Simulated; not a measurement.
The same atomization along the group B, Al, Ga.

Isolated molecules relaxed with PBE0-D4/def2-TZVP; ΔE leaves out vibrations. CCSD(T)/CBS is the MP2 limit (def2-TZVPP, def2-QZVPP) plus CCSD(T) − MP2 in def2-TZVPP, frozen cores. This one scheme is used for every species, atoms too. Open shells (•) are unrestricted, without spin–orbit coupling. Spin–orbit coupling would lower the free atoms: a little for Al, B, C; clearly for Ga, Se. Bonds to Ga, Se are less sure, by a few kJ/mol each and by 10 to 20 or more in all where they break to atoms, as the def2 sets lack core-valence functions. Scalar relativity is left out up to krypton. One conformer a species, not always the lowest.

| reaction | CCSD(T)/CBS(def2) (kcal/mol) |
| --- | --- |
| `CCB[SeH]` → 2 C• + B• + 7 H• + Se• | 954.1 |
| `C[CH2][AlH][SeH]` → 2 C• + Al• + 7 H• + Se• | 894.3 |
| `C[CH2][GaH][SeH]` → 2 C• + Ga• + 7 H• + Se• | ? |

(1) Fill in the missing values. (An estimate is asked.)

Largest T1 diagnostic: 0.018, for Al•.

## Answers

(1) The calculation gave: `C[CH2][GaH][SeH]` → 2 C• + Ga• + 7 H• + Se•: +876.8 kcal/mol.

For atomizations the MP2-based limit and the directly extrapolated one differ by several kJ/mol either way, and by 10 to 25 for some Ge, Se and Sn compounds, so smaller differences from it don't rank the levels.

Wall-clock times of runs on species here (11 atoms): PBE0-D4/def2-TZVPP single point (3 runs), 2.9 to 4.1 s each; MP2/def2-QZVPP single point (3 runs), 23 to 30 s each; PBE0-D4/def2-TZVP vibrational analysis, 1.9 min; CCSD(T)/def2-TZVPP single point (3 runs), 2.5 to 4.4 min each. They ran on 4 threads of Arm Neoverse V1 or Arm Neoverse V2 (where recorded). Some hosts were shared with other jobs. The program was a development build.
